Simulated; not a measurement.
`BN(CC)[SiH2]Cl` + `CN[SiH2]Cl` → `CN([SiH2]Cl)[SiH2]Cl` + `BNCC`  (ligand exchange at the Si–N bond)

Computed with an electronic-structure code on PBE0-D4/def2-TZVP structures; ΔE is electronic, products minus reactants. CCSD(T)/CBS adds triple-zeta CCSD(T) − MP2 to the extrapolated MP2 energy (def2 sets, frozen cores). One conformer a species, not always the lowest.

`BN(CC)[SiH2]Cl`:

```xyz
15

B     0.409    1.656    0.808
N     0.311    0.533   -0.022
C    -0.995   -0.039   -0.377
C    -1.428   -1.126    0.587
Si    1.725   -0.213   -0.693
Cl    1.810    0.131   -2.721
H    -0.594    2.160    1.229
H     1.489    2.090    1.082
H    -0.951   -0.433   -1.398
H    -1.728    0.771   -0.385
H    -1.519   -0.725    1.599
H    -0.707   -1.946    0.609
H    -2.397   -1.536    0.291
H     1.647   -1.684   -0.544
H     2.929    0.359   -0.065
```

`CN[SiH2]Cl`:

Z-matrix (Å, degrees):
```
C
N 1 1.450
H 1 1.096 2 113.1
H 1 1.093 2 110.8 3 -122.0
H 1 1.093 2 109.4 3 119.9
Si 2 1.697 1 123.8 3 -88.7
H 2 1.008 1 113.6 3 65.8
Cl 6 2.075 2 114.8 1 68.9
H 6 1.479 2 108.8 1 -48.4
H 6 1.479 2 108.1 1 -172.4
```

`CN([SiH2]Cl)[SiH2]Cl`:

Z-matrix (Å, degrees):
```
C
N 1 1.467
H 1 1.093 2 110.5
H 1 1.094 2 111.7 3 -120.2
H 1 1.093 2 110.7 3 118.6
Si 2 1.713 1 118.1 3 23.8
Si 2 1.716 1 117.6 3 -160.8
Cl 6 2.063 2 112.0 1 72.3
H 6 1.477 2 108.9 1 -168.8
H 6 1.480 2 109.6 1 -44.4
Cl 7 2.060 2 110.6 1 68.6
H 7 1.477 2 108.6 1 -172.3
H 7 1.480 2 111.0 1 -47.9
```

`BNCC`:

Z-matrix (Å, degrees):
```
C
N 1 1.448
C 1 1.517 2 112.7
H 1 1.092 2 107.3 3 -121.6
H 1 1.097 2 109.8 3 122.5
B 2 1.383 1 127.1 3 117.0
H 2 1.009 1 113.6 3 -61.7
H 3 1.094 1 111.1 2 59.7
H 3 1.092 1 110.7 2 -60.3
H 3 1.093 1 110.7 2 179.3
H 6 1.197 2 118.9 1 -179.2
H 6 1.199 2 118.9 1 0.9
```

```
               species  CCSD(T)/def2-TZVPP energy (Eh)
      `BN(CC)[SiH2]Cl`                      -909.82187
          `CN[SiH2]Cl`                      -845.16470
`CN([SiH2]Cl)[SiH2]Cl`                     -1594.63018
                `BNCC`                      -160.36344
```

(1) Work out ΔE.

Largest T1 diagnostic among the species: 0.012.

## Answers

(1) ΔE = (-1594.63018) + (-160.36344) − (-909.82187) − (-845.16470) = -0.00705 Eh = -0.19 eV. CCSD(T)/CBS gives -0.19 eV.

Wall times of runs on species here (10 to 15 atoms): PBE0-D4/def2-TZVPP single point (4 runs), 2 to 3.6 s each on 2 threads, plus one NVIDIA H100 GPU for 2 of the runs; PBE0-D4/def2-TZVP relaxation (4 runs), 28 to 66 s each on 2 threads, plus one NVIDIA H100 GPU for 2 of the runs; CCSD(T)/def2-TZVPP single point (4 runs), 3.9 s to 2.4 min each on 2 threads, plus one NVIDIA H100 GPU for 2 of the runs; PBE0-D4/def2-TZVP vibrational analysis (2 runs), 2.5 to 2.9 min each on 2 threads. The processor was AMD EPYC 7R13 (where recorded). Some hosts and some GPUs were shared, and the program was a development build.
